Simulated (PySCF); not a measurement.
Assigning NMR signals

Bonds (- single, = double, # triple, : aromatic): C1-C2, C2-Cl3, C2-Si4, Si4-P5, Si4-C6, C6#C7, C7-Si8. C1 carries H9, H10, H11; C2 carries H12; Si4 carries H13; P5 carries H14, H15; Si8 carries H16, H17, H18. Stereochemistry as in C[C@@H](Cl)[Si@@H](P)C#C[SiH3].

[PySCF: GIAO PBE0/pcSseg-1 shieldings; GFN2-xTB structure; a single conformation; gas phase; averaged over atoms made equivalent by symmetry, fast rotation or ring inversion; relativity neglected]

Referencing at the same level of theory: ¹³C (σ = 186.93 ppm), ¹H (σ = 31.72 ppm) vs TMS.

**Question.** Assign these signals to the numbered atoms. ¹³C{¹H} NMR (computed): δ 118.1, 116.6, 47.8, 22.8.

**Answer.** 
118.1 → C6, alkyne carbon
116.6 → C7, alkyne carbon
47.8 → C2, sp3 CH bonded to Cl and Si: pulled downfield by the heteroatom
22.8 → C1, methyl carbon: saturated and bonded to C and H only

C6 and C7 lie closer than the usual error of such a calculation, so a measured spectrum could show them in the other order.

**Question.** Assign these signals to the numbered atoms. ¹H NMR (500 MHz, computed): δ 5.13 (m, 1H), 4.22 (s, 3H), 3.69 (m, 1H), 1.73 (d, 3H), 1.28 (m, 2H).

**Answer.** 
| δ (ppm) | atoms | environment | reason |
| --- | --- | --- | --- |
| 5.13 | H13 | hydrogen on a silicon bonded to 2 C, P | – |
| 4.22 | H16/H17/H18 | hydrogen on a silicon bonded to C | – |
| 3.69 | H12 | hydrogen on an sp3 CH bonded to Cl and Si | its carbon carries Cl, an electronegative neighbour |
| 1.73 | H9/H10/H11 | hydrogen on a methyl carbon | – |
| 1.28 | H14/H15 | hydrogen on a phosphorus bonded to Si | – |

Carbons that carry Cl, above all several Cl atoms, come out too deshielded, partly because spin–orbit coupling is missing. Splittings by ³¹P in the carbon and heteronuclear signals aren't shown, as no couplings were computed. Shifts are as computed. Against solution values, carbons near 30 ppm lie about +3 ppm off and those near 130 ppm about +5 ppm; carbons on Cl a further +6 ppm. Of 1309 compounds with measured shifts, 239 miss one by over three times the rms of a fit or turn the order of signals round; such compounds aren't used in these exercises. Multiplicities follow the n + 1 count of equivalent neighbours, as no J values were calculated; m marks all less simple cases, F and P coupling included.

Run time: the PBE0/pcSseg-1 NMR shielding run behind this (18 atoms in its input) took 47 s (wall time) on one thread of Arm Neoverse V1, with a peak memory of 0.95 GiB. The host was shared, so the time is rough.
